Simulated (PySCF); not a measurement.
Job file and geometry (Å, from GFN2-xTB) of an NMR shielding run on `N[Si@H](C[SeH])N[SiH3]`, CH10N2SeSi2, GIAO PBE0/pcSseg-1 NMR shielding, non-relativistic, gas phase (PySCF); density fitting, a coarse starting grid and PySCF grid level 2 are the driver's defaults:

```
$ OMP_NUM_THREADS=1 python probes_run.py task.json out

{"job": {"kind": "nmr", "xc": "PBE0", "basis": "pcSseg-1"}, "charge": 0, "multiplicity": 1}
N     -1.136993    -0.666036     1.765061
Si    -0.326151     0.225480     0.538218
C     -1.305856    -0.081202    -1.064420
Se    -3.134291     0.622914    -0.965926
N      1.253372    -0.461739     0.410730
Si     2.581989    -0.084399    -0.630641
H     -2.144249    -0.640738     1.767752
H     -0.792059    -0.626766     2.709845
H     -0.222604     1.682654     0.741925
H     -1.431800    -1.143897    -1.265466
H     -0.826934     0.370880    -1.931060
H     -2.769922     1.934909    -0.473848
H      1.449783    -1.163704     1.104908
H      2.069742     0.805353    -1.668493
H      3.087253    -1.340025    -1.192455
H      3.641124     0.575259     0.142459
```

Problem. Write the output of this run.

Solution. 
```
coarse grid: 60296 points
cycle   1  E = -3133.1514549082  dE = -6.338e-01  |g| = 8.790e-01  |ddm| = 3.701e+00
cycle   2  E = -3133.0863717887  dE =  6.508e-02  |g| = 8.864e-01  |ddm| = 1.204e+00
cycle   3  E = -3133.2278076758  dE = -1.414e-01  |g| = 2.021e-01  |ddm| = 9.260e-01
cycle   4  E = -3133.2368006589  dE = -8.993e-03  |g| = 3.310e-02  |ddm| = 1.981e-01
cycle   5  E = -3133.2369252270  dE = -1.246e-04  |g| = 1.387e-02  |ddm| = 3.271e-02
cycle   6  E = -3133.2369654598  dE = -4.023e-05  |g| = 1.968e-03  |ddm| = 1.249e-02
cycle   7  E = -3133.2369660889  dE = -6.291e-07  |g| = 5.237e-04  |ddm| = 2.131e-03
final grid: 123840 points
cycle   8  E = -3133.2369513575  dE = -7.567e-08  |g| = 5.011e-04  |ddm| = 1.988e-03
cycle   9  E = -3133.2369513529  dE =  4.690e-09  |g| = 5.461e-04  |ddm| = 1.022e-03
cycle  10  E = -3133.2369514012  dE = -4.836e-08  |g| = 7.960e-05  |ddm| = 4.826e-04
cycle  11  E = -3133.2369514026  dE = -1.371e-09  |g| = 1.080e-05  |ddm| = 7.416e-05
cycle  12  E = -3133.2369514026  dE = -2.274e-11  |g| = 1.516e-06  |ddm| = 1.043e-05
converged SCF energy = -3133.2369514026

GIAO shielding tensors (ppm)
atom      isotropic    diamagn.    paramagn.     s11        s22        s33       span
  0 N      249.529     317.685     -68.156    220.499    263.307    264.781     44.282
  1 Si     370.055     880.825    -510.770    347.257    377.828    385.081     37.824
  2 C      179.128     255.710     -76.582    167.930    180.543    188.912     20.982
  3 Se    1991.752    2997.277   -1005.525   1725.326   1810.995   2438.937    713.611
  4 N      250.830     326.356     -75.526    226.249    240.156    286.085     59.836
  5 Si     410.493     879.642    -469.149    367.428    399.929    464.121     96.693
  6 H       30.430      30.767      -0.337     21.037     29.375     40.877     19.839
  7 H       31.373      30.916       0.456     23.940     27.232     42.946     19.006
  8 H       26.579      31.250      -4.672     22.786     25.777     31.173      8.388
  9 H       30.794      32.370      -1.575     24.953     29.114     38.315     13.362
 10 H       29.734      32.718      -2.985     21.486     29.376     38.339     16.853
 11 H       30.372      29.821       0.551     20.730     27.181     43.206     22.475
 12 H       32.023      33.338      -1.315     22.436     30.893     42.740     20.304
 13 H       27.153      30.257      -3.104     23.253     27.257     30.947      7.694
 14 H       26.955      28.819      -1.864     23.016     25.066     32.782      9.766
 15 H       26.912      28.356      -1.444     22.766     24.852     33.117     10.352
```

Relativistic effects, spin–orbit coupling among them, are left out; they matter for Se and for the light atoms bonded to it.

Size and cost of the density-fitted run: 190 basis functions, 47 s wall time on 1 thread of an Arm Neoverse V1, shared host; peak memory 0.79 GiB.
